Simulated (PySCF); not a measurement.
One formula, C4H9F3Si2, several structures.

PySCF, B3LYP/def2-SVPD, density fitting, gas phase; each molecule at its own PBE0-D3(BJ)/def2-SVP geometry, one conformer. Singlet excitations by full TDDFT with frozen cores, triplets by Tamm–Dancoff TDDFT and ionisation energies by ΔSCF, from the lowest of the holes tried. 

Torsions of the conformers computed, which needn't be the lowest (atom-mapped SMILES):
- `[F:1][C:2]([F:3])([F:4])[SiH2:5][SiH2:6][CH:7]1[CH2:8][CH2:9]1`: F1–C2–Si5–Si6 62°, C2–Si5–Si6–C7 -179°, Si5–Si6–C7–C8 -80°
- `[CH3:1][SiH2:2]/[CH:3]=[C:4](/[SiH3:5])[C:6]([F:7])([F:8])[F:9]`: C1–Si2–C3–C4 -84°, C3–C4–C6–F7 31°
- `[CH3:1][SiH2:2]/[CH:3]=[C:4](\[SiH3:5])[C:6]([F:7])([F:8])[F:9]`: C1–Si2–C3–C4 95°, C3–C4–C6–F7 -4°
- `[CH2:1]=[CH:2][SiH2:3][CH2:4][SiH2:5][C:6]([F:7])([F:8])[F:9]`: C1–C2–Si3–C4 -117°, C2–Si3–C4–Si5 -166°, Si3–C4–Si5–C6 -54°, C4–Si5–C6–F7 62°
- `[CH3:1][Si@H:2]1[CH2:3][Si@H:4]([C:5]([F:6])([F:7])[F:8])[CH2:9]1`: C3–Si4–C5–F6 -166°

The conformers of `FC(F)(F)[C@@H]1CC[SiH2][SiH2]1`, `FC(F)(F)[Si@H]1CCC[SiH2]1` and `FC(F)(F)C1C[SiH2][SiH2]C1` aren't listed.

Reference: `FC(F)(F)[SiH2][SiH2]C1CC1`, with HOMO energy -7.94 eV, LUMO energy -0.52 eV, lowest singlet excitation 6.55 eV, lowest triplet excitation 5.89 eV, mean polarisability 107.2 au and vertical ionisation energy 9.82 eV.

Changes against it:

| molecule | Δ electronic energy (kcal/mol) | Δ HOMO energy (eV) | Δ LUMO energy (eV) | Δ lowest singlet excitation (eV) | Δ lowest triplet excitation (eV) | Δ mean polarisability (au) | Δ vertical ionisation energy (eV) |
| --- | --- | --- | --- | --- | --- | --- | --- |
| C[SiH2]/C=C(\[SiH3])C(F)(F)F | -11.4 | -0.26 | -1.29 | -0.83 | -1.93 | -0.5 | +0.29 |
| FC(F)(F)[Si@H]1CCC[SiH2]1 | -24.7 | +0.26 | +0.01 | -0.37 | -0.30 | -2.9 | -0.16 |
| FC(F)(F)C1C[SiH2][SiH2]C1 | -27.2 | +0.39 | +0.29 | -0.09 | +0.01 | -3.6 | -0.24 |
| C[Si@H]1C[Si@H](C(F)(F)F)C1 | -33.1 | +0.20 | +0.40 | -0.01 | +0.45 | -6.2 | -0.17 |

Rows whose labels were lost:

```
row  Δ electronic energy (kcal/mol)  Δ HOMO energy (eV)  Δ LUMO energy (eV)  Δ lowest singlet excitation (eV)  Δ lowest triplet excitation (eV)  Δ mean polarisability (au)  Δ vertical ionisation energy (eV)
  P                           -27.5               +0.20               +0.12                             -0.14                             -0.05                        -2.9                              -0.08
  Q                           -11.6               -0.26               -1.32                             -1.05                             -1.96                        +1.4                              +0.25
  R                           -12.0               +0.10               -0.37                             -0.06                             -1.62                        -0.3                              +0.10
```

Which row belongs to which of `C[SiH2]/C=C(/[SiH3])C(F)(F)F`, `FC(F)(F)[C@@H]1CC[SiH2][SiH2]1` and `C=C[SiH2]C[SiH2]C(F)(F)F`?

P = `FC(F)(F)[C@@H]1CC[SiH2][SiH2]1`, Q = `C[SiH2]/C=C(/[SiH3])C(F)(F)F` and R = `C=C[SiH2]C[SiH2]C(F)(F)F`. P and Q are told apart most clearly by the lowest triplet excitation (-0.05 against -1.96 eV); P and R are told apart most clearly by the lowest triplet excitation (-0.05 against -1.62 eV); Q and R are told apart most clearly by the lowest singlet excitation (-1.05 against -0.06 eV); P comes close to the labelled row of `FC(F)(F)[Si@H]1CCC[SiH2]1` in every column; Q lies nearest to the labelled row of `C[SiH2]/C=C(\[SiH3])C(F)(F)F`.

Run times: 8 timed runs behind this (TDDFT B3LYP/def2-SVPD; inputs of 18 atoms) needed 2.8 to 16 min of wall time each (median 8.6 min), on one thread of various Arm Neoverse and Intel Xeon processors. The hosts were shared, so the times are rough.
